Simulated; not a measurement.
One change: `C[Se][Zr]([Cl])([Cl])[Se]C` becomes `C[Se][Hf]([Cl])([Cl])[Se]C`.

PBE0-D4/def2-TZVP geometries, multiplicity 1. Each molecule was computed in one conformer, which needn't be the lowest. `C[Se][Zr]([Cl])([Cl])[Se]C` holds a close contact that its SMILES doesn't draw: H···Zr 2.72 Å.

Elements past krypton have def2 core potentials. Scalar relativity is left out up to krypton. Spin–orbit coupling is left out; it splits and shifts lone-pair levels of the heavy atoms by tenths of an eV.

```
                                      property  `C[Se][Zr]([Cl])([Cl])[Se]C`
         HOMO–LUMO gap (B3LYP/def2-TZVPP) / eV                          4.37
           LUMO energy (B3LYP/def2-TZVPP) / eV                         -2.53
         LUMO energy (ωB97M-V/def2-TZVPP) / eV                         -0.41
           HOMO energy (B3LYP/def2-TZVPP) / eV                         -6.90
       HOMO–LUMO gap (ωB97M-V/def2-TZVPP) / eV                          8.81
zero-point energy (PBE0-D4/def2-TZVP) / kJ/mol                         205.4
```

(1) What does the change do to each property? (An estimate is asked.)

Results:

(1) The program gave:
```tsv
property	`C[Se][Hf]([Cl])([Cl])[Se]C`	shift
HOMO–LUMO gap (B3LYP/def2-TZVPP) / eV	4.27	-0.10
LUMO energy (B3LYP/def2-TZVPP) / eV	-2.40	0.13
LUMO energy (ωB97M-V/def2-TZVPP) / eV	-0.22	0.19
HOMO energy (B3LYP/def2-TZVPP) / eV	-6.67	0.23
HOMO–LUMO gap (ωB97M-V/def2-TZVPP) / eV	8.73	-0.08
zero-point energy (PBE0-D4/def2-TZVP) / kJ/mol	205.0	-0.4
```

With PBE0 the HOMO rises by 0.23 eV and the LUMO rises by 0.13 eV, so the gap narrows by about 0.10 eV. PBE moves the HOMO by 0.20 eV and ωB97M-V by 0.27 eV.

B3LYP here is the variant with VWN-RPA as its local correlation; programs differ in this.

Wall times of runs on species here (13 atoms): PBE0-D4/def2-TZVPP single point (2 runs), 4.9 to 5 s each; B97M-V/def2-TZVPP single point (2 runs), 7.5 to 8 s each; wB97M-V/def2-TZVPP single point (2 runs), 10 to 11 s each; PBE0-D4/def2-TZVP relaxation (2 runs), 91 to 99 s each; PBE0-D4/def2-TZVP vibrational analysis (2 runs), 2.3 to 2.4 min each. They ran on one NVIDIA H100 GPU, with 4 threads of AMD EPYC 7R13. The hosts and some GPUs were shared, so the times are rough. The program was a development build.
